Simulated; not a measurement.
Consider the ligand exchange at the Al–Cl bond: `[OH][Al]([Cl])[CH2][SiH3]` + NH₃ → `[NH2][Al]([OH])[CH2][SiH3]` + HCl.

Isolated molecules relaxed with PBE0-D4/def2-TZVP; ΔE leaves out vibrations. CBS: MP2 limit from def2 TZ/QZ plus the TZ coupled-cluster correction, frozen cores. This one scheme is used for every species. Functionals use def2-TZVPP. Each species was taken in one conformer, which may not be the lowest.

Question: Is it downhill or uphill in electronic energy at CCSD(T)/CBS, and by how much? (An estimate is asked.)

Answer: Computed: Uphill: ΔE = +80.4 kJ/mol.

Question: What do these levels give: r2SCAN0, LC-ωPBE, MP2/def2-SVP, CCSD(T)/def2-SVP, HF/def2-TZVPP, CCSD/def2-TZVPP? (Estimate.)

Answer: Computed: r2SCAN0 84.6, LC-ωPBE 79.9, MP2/def2-SVP 84.2, CCSD(T)/def2-SVP 82.4, HF/def2-TZVPP 88.7, CCSD/def2-TZVPP 78.7 kJ/mol.

Largest T1 diagnostic among the species: 0.011.

Leaving LDA and LC-ωPBE aside and taking each functional with its dispersion term where it has one, the values, not all of them listed here, spread over 7.3 kJ/mol, from CAM-B3LYP-D4 to r2SCAN0-D4. LDA lies −8.3 kJ/mol from PBE without D4. From BLYP to BHLYP (50 % exact exchange), in def2-TZVPP and without D4, ΔE moves by +3.9 kJ/mol. In def2-TZVPP, CCSD(T) changes the Hartree–Fock value by −10.1 kJ/mol (the triples alone add −0.1 kJ/mol) and MP2 changes it by −7.4 kJ/mol.

Wall-clock times of runs on species here (2 to 13 atoms): PBE0-D4/def2-TZVPP single point (4 runs), 0.2 to 4 s each; PBE0-D4/def2-TZVP vibrational analysis (4 runs), 1.5 s to 3.4 min each. They ran on 2 to 4 threads of various AMD EPYC and Arm Neoverse processors (where recorded). Some hosts were shared, so the times are rough. The program was a development build.
